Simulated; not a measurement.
# Ligand exchange: C3H3FO3 + BH2(CH3) → C3H4O3 + BH(CH3)F

Species: C3H3FO3 `O=C1OCC(F)O1`, singlet; BH2(CH3), singlet; C3H4O3 (ethylene carbonate) `O=C1OCCO1`, singlet; BH(CH3)F, singlet. The partners trade F for H: C–F and B–H bonds give way to C–H and B–F.

Shapes, held fixed at every level: PBE0-D4/def2-TZVP. Programs: an electronic-structure code. The zero-point and thermal change to 298 K, harmonic and unscaled (PBE0-D4/def2-TZVP), is +8.4 kJ/mol.

```csv
level,kind,ΔH(298 K) (kJ/mol),less CCSD(T)/CBS estimate,core time (sum over the molecules)
HF/def2-TZVPP,Hartree–Fock,-191.8,+4.5,–
B3LYP-D4/def2-TZVPP,global hybrid,-192.5,+3.8,44 s
BHLYP-D4/def2-TZVPP,global hybrid,-194.3,+2.0,30 s
r2SCAN0-D4/def2-TZVPP,global hybrid,-192.5,+3.8,47 s
wB97X-V/def2-TZVPP,range-separated hybrid,-186.9,+9.4,75 s
MP2/def2-TZVPP,perturbation theory,-200.4,-4.1,–
CCSD(T)/def2-SVP,coupled cluster or CI,-198.0,-1.7,78 s
CCSD(T)/CBS estimate,coupled cluster or CI,-196.3,0.0,40 min
```

The highest level, CCSD(T)/CBS estimate, gives ΔH(298 K) = -196.3 kJ/mol; the levels span -200.4 to -186.9. The column of differences is taken from that level and isn't an error. No measured value is set beside it here. The CBS estimate extrapolates MP2 from def2-TZVPP and def2-QZVPP and adds CCSD(T) − MP2 in the triple-zeta set, cores frozen. Core time is wall time times threads, on shared x86 and Arm servers, and rough.

Time and hardware: 28 of the runs behind this (inputs of 7 to 10 atoms) took 0.81 s to 5.6 min of wall time each (median 4.6 s), on 2 to 4 threads of AMD EPYC 7R13 or Arm Neoverse V1 (where recorded). Some hosts were shared with other jobs. The program was a development build.
